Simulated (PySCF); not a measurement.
## Hg(NCS)2 at several levels of theory

Computed with PySCF 2.14.0 (density fitting, no spin-orbit coupling) at the geometry relaxed with PBE0:

```xyz
7
Hg(NCS)2 (singlet)
Hg    0.0000    0.0000    0.1963
N     1.9510    0.0000    0.1434
C     3.0431    0.0000    0.6353
S     4.5141    0.0000    1.2076
N    -1.9510    0.0000    0.1434
C    -3.0431    0.0000    0.6353
S    -4.5141    0.0000    1.2076
```

```
    level                                                           basis    state  HOMO (eV)  gap (eV)  charge on Hg1 (e)  dipole about the centre of mass (D)  largest force component (eV/Å)
     PBE0      Hg def2-SVP with ECP60, N def2-SVP, C def2-SVP, S def2-SVP  singlet      -7.21      5.17               0.77                                 0.52                            0.01
CAM-B3LYP                                                        the same  singlet      -8.31      7.33               0.74                                 0.55                            0.40
     PBE0  Hg def2-TZVP with ECP60, N def2-TZVP, C def2-TZVP, S def2-TZVP  singlet      -7.31      5.12               0.82                                 0.62                            0.60
```

Charges are Mulliken's, which hang on the basis. The relaxation used the grid (50, 194), these runs (75, 302) or, all-electron (x2c bases, spin-free X2C Hamiltonian), (99, 590).

Problem. What does M06-L with Hg def2-SVP with ECP60, N def2-SVP, C def2-SVP, S def2-SVP give here?

Solution. state singlet, HOMO (eV) -6.36, gap (eV) 3.69, charge on Hg1 (e) 0.91, dipole about the centre of mass (D) 0.61, largest force component (eV/Å) 0.40. Time: 9.2 s on 2 threads of Arm Neoverse V1, with other jobs on the host, from an already converged density.

In the first row's basis the gap widens with exact exchange: 3.7 eV for M06-L (none); 5.2 eV for PBE0 (a fixed share); 7.3 eV for CAM-B3LYP (rising or full at long range).
